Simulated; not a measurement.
**A barrier at the coupled-cluster level**

Start structure (SnSiH$_{8}$O, closed shell), relaxed at PBE0-D4/def2-TZVP:

Sn1  (-1.317, -0.856, -0.269)
Si2  (-0.294, 1.455, 0.129)
H3  (-1.019, -1.898, 1.048)
H4  (-3.020, -0.738, -0.446)
H5  (-0.711, -1.563, -1.698)
H6  (2.482, -0.525, -0.507)
O7  (1.861, -0.903, 0.121)
H8  (0.387, 1.508, 1.451)
H9  (0.702, 1.780, -0.928)
H10  (-1.333, 2.522, 0.114)
H11  (2.261, -0.782, 0.985)
(Å)

The step: SnSiH₆ ([SiH3][SnH3]) + H₂O → SnH₄O ([OH][SnH3]) + SiH₄; bonds formed: Sn1–O7, Si2–H6; bonds broken: Sn1–Si2, H6–O7. Computed with an electronic-structure code (basis: def2-TZVPP and def2-QZVPP); correlated methods freeze the cores. Filled d shells of the heavier atoms are correlated. Core potentials replace the inner electrons of the atoms past krypton. The def2 sets are not built for correlating such inner shells, so the correlated values are less sure here. Extrapolation: Hartree–Fock as exp(−7.88 √X), correlation as X^−2.97. Energies below are by CCSD(T) at an estimated basis limit (MP2 extrapolated from triple and quadruple zeta, plus CCSD(T) − MP2 in triple zeta).

(1) What are the electronic barrier and the energy of the step, from the start structure to the end structure? (Judge from chemistry; the value comes from the calculation.)

The T1 diagnostic stays at or below 0.015.

Answers

(1) By the calculation: Barrier 1.981 eV; step energy 0.225 eV (uphill); reverse barrier, their difference, 1.756 eV. Barrier and step energy count from the start structure, the reverse barrier from the end structure.

The saddle point: One imaginary mode of 890i cm⁻¹.
```tsv
pair	start (Å)	saddle (Å)	end (Å)
Sn1–O7	3.20	2.14	1.97
Si2–H6	3.47	1.96	1.48
Sn1–Si2	2.56	3.18	4.14
H6–O7	0.96	1.14	3.11
```

Zero-point energy (harmonic, PBE0-D4): ZPE is 1.843 eV at the start and 1.717 eV at the saddle, so the barrier goes from 1.981 to 1.855 eV.

Labels in which every atom is bracketed show which atoms are joined, not bond orders.

For scale, one of the runs: CCSD(T)/def2-TZVPP, 235 basis functions, launched by `dft run in.yaml --threads 4 --pin off --events-out ev --progress --plain --max-ram 9574MiB`. Time: 2.3 min of wall clock on 4 CPU threads of an Arm Neoverse V1; the host was shared. Peak host memory: 4.5 GiB.
